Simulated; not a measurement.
Reaction: H4SiO (SMILES O[SiH3]) → H3SiO (SMILES O[SiH2], doublet) + H (doublet) (the H-Si bond breaks)
Each species at its own B3LYP-D3(BJ)/def2-TZVP minimum.

Total energies in hartree. Open shells are spin-unrestricted; no spin-orbit coupling. Correlated methods leave the cores frozen. No relativity. Where a partner has so few electrons that a lower coupled-cluster level is exact, that level stands in.

```tsv
species	HF/cc-pV(T+d)Z	CCSD(T)/cc-pV(T+d)Z	HF/cc-pV(Q+d)Z	CCSD(T)/cc-pV(Q+d)Z	CCSDT(Q)/cc-pV(T+d)Z
1: H4SiO (SMILES O[SiH3])	-366.21113	-366.62438	-366.22217	-366.66282	-366.62543
2: H3SiO (SMILES O[SiH2], doublet)	-365.58688	-365.97059	-365.59778	-366.00748	-365.97176
3: H (doublet)	-0.49981	-0.49981	-0.49995	-0.49995	-0.49981
```

Task: Work out the bond dissociation energy (enthalpy at 298 K, B3LYP-D3(BJ) rigid-rotor harmonic-oscillator terms) in kcal/mol: take Hartree-Fock from cc-pV(Q+d)Z, extrapolate the CCSD(T) correlation energy as X^-3 (X = 3, 4), and add CCSDT(Q) - CCSD(T) in cc-pV(T+d)Z. The further terms named in the bracket sum to -0.00757 hartree. 1 hartree = 627.51 kcal/mol.

Result: 
Species 1: correlation (64·(-0.44065) - 27·(-0.41325))/37 = -0.46064; step -0.00105; E1 = -366.22217 + (-0.46064) + (-0.00105) = -366.68386
Species 2: correlation (64·(-0.40970) - 27·(-0.38371))/37 = -0.42867; step -0.00117; E2 = -365.59778 + (-0.42867) + (-0.00117) = -366.02762
Species 3: correlation (64·(0.00000) - 27·(0.00000))/37 = 0.00000; step +0.00000; E3 = -0.49995 + (0.00000) + (+0.00000) = -0.49995
-1·E1 +1·E2 +1·E3 -0.00757 = 0.14872 hartree = 93.3 kcal/mol.
